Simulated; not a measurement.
Reactions of `[NH2][Al]([Cl])[Br]`.

Gas-phase electronic energies from the program, PBE0-D4/def2-TZVP geometries. CCSD(T)/CBS adds triple-zeta CCSD(T) − MP2 to the extrapolated MP2 energy (def2 sets, frozen cores). This one scheme is used for every species, atoms too. DFT in def2-TZVPP. B3LYP here is the variant with VWN-RPA as its local correlation; programs differ in this. No spin–orbit coupling; open shells (•) take unrestricted orbitals. Spin–orbit coupling would lower the free atoms: a little for Cl; clearly for Br. Bonds to Br, Ge are less sure, by a few kJ/mol each and by 10 to 20 or more in all where they break to atoms, as the def2 sets lack core-valence functions. Scalar relativity is left out up to krypton. One conformer a species, not always the lowest.

```csv
reaction,ωB97X-V (eV),B3LYP-D4 (eV),HF/CBS(def2) (eV),ωB97M-V (eV),CCSD(T)/CBS(def2) (eV)
`[NH2][Al]([Cl])[Br]` + H–F → `[NH2][Al]([F])[Br]` + HCl,-0.22,-0.24,-0.27,-0.21,-0.19
`[NH2][Al]([Cl])[Br]` + H₂ → `[NH2][AlH][Cl]` + HBr,1.40,1.41,1.35,1.42,1.47
`[NH2][Al]([Cl])[Br]` + `[SiH3][GeH]1[CH2][O]1` → `[NH2][AlH][Br]` + `Cl[SiH2][GeH]1[CH2][O]1`,0.73,0.73,0.80,0.72,0.75
`[NH2][Al]([Cl])[Br]` + H₂O → `[OH][Al]([Cl])[Br]` + NH₃,-0.41,-0.41,-0.44,-0.40,-0.38
`[NH2][Al]([Cl])[Br]` + silanol → `[SiH3][O][Al]([Cl])[Br]` + NH₃,-0.62,-0.66,-0.74,-0.62,-0.65
`[NH2][Al]([Cl])[Br]` + H–F → `[NH2][Al]([F])[Cl]` + HBr,-0.24,-0.26,-0.28,-0.22,-0.18
`[NH2][Al]([Cl])[Br]` → `[NH2][Al][Br]`• + Cl•,5.23,5.00,4.05,5.29,5.25
`[NH2][Al]([Cl])[Br]` + HCl → `[NH2][Al]([Cl])[Cl]` + HBr,-0.02,-0.02,-0.01,-0.01,0.01
`[NH2][Al]([Cl])[Br]` → `[NH2][Al][Cl]`• + Br•,4.66,4.46,3.54,4.67,4.76
`[NH2][Al]([Cl])[Br]` + `CB(N)S` → `[NH2][Al]([SH])[Cl]` + `CB(N)Br`,0.29,0.29,0.33,0.28,0.28
```

Largest T1 diagnostic: 0.015, for `[SiH3][GeH]1[CH2][O]1`.

Wall times of runs on species here (2 to 10 atoms): PBE0-D4/def2-TZVPP single point (22 runs), 0.05 to 6 s each; B97M-V/def2-TZVPP single point (20 runs), 0.15 to 18 s each; PBE0-D4/def2-TZVP relaxation (22 runs), 0.15 to 74 s each; PBE0-D4/def2-TZVP vibrational analysis (20 runs), 0.15 s to 2.7 min each. They ran on 2 to 4 threads of various AMD EPYC and Arm Neoverse processors (where recorded). Some hosts were shared with other jobs. The program was a development build.
